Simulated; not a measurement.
Consider the formal exchange of groups at a B–Cl bond: `C[Se]BCl` + `O/C=C/[SiH3]` → `C[Se]B[SiH3]` + `O/C=C\Cl`.

Computed with an electronic-structure code on PBE0-D4/def2-TZVP structures; ΔE is electronic, products minus reactants. CCSD(T)/CBS is the MP2 limit (def2-TZVPP, def2-QZVPP) plus CCSD(T) − MP2 in def2-TZVPP, frozen cores. Double bonds are as drawn, so ΔE can hold a change between cis and trans. Functionals use def2-TZVPP. For Se outer-core shells are correlated without core-valence functions, which leaves a few kJ/mol of doubt a bond. Scalar relativity is left out up to krypton. Each species was taken in one conformer, which may not be the lowest.

```tsv
level	ΔE (kJ/mol)
ωB97X-V	148.5
CCSD(T)/def2-SVP	157.4
```

**Question.** What does CCSD(T)/CBS give? (Estimate.)

**Answer.** The program gave: +149.3 kJ/mol. The listed levels differ from it by -0.8, 8.1 kJ/mol.

Largest T1 diagnostic among the species: 0.014.

At CCSD(T), def2-SVP lies +8.0 kJ/mol from the extrapolated value and def2-TZVPP +0.9 kJ/mol. Leaving LDA and LC-ωPBE aside and taking each functional with its dispersion term where it has one, the values, not all of them listed here, spread over 19.2 kJ/mol, from PBE-D4 to BHLYP-D4. From PBE to PBE0 (25 % exact exchange), in def2-TZVPP and without D4, ΔE moves by +6.8 kJ/mol.

CCSD(T)/CBS has its own doubt, a few kJ/mol and more with outer-core shells, so smaller differences from it don't rank the levels.

Wall-clock times of runs on species here (7 to 11 atoms): PBE-D4/def2-TZVPP single point (4 runs), 1.2 to 2.8 s each; PBE0-D4/def2-TZVPP single point (4 runs), 1.2 to 3.5 s each; MP2/def2-QZVPP single point (4 runs), 8.5 to 27 s each; PBE0-D4/def2-TZVP vibrational analysis (4 runs), 55 s to 3.3 min each. They ran on 2 to 4 threads of various AMD EPYC and Arm Neoverse processors. The hosts were shared, so the times are rough. The program was a development build.
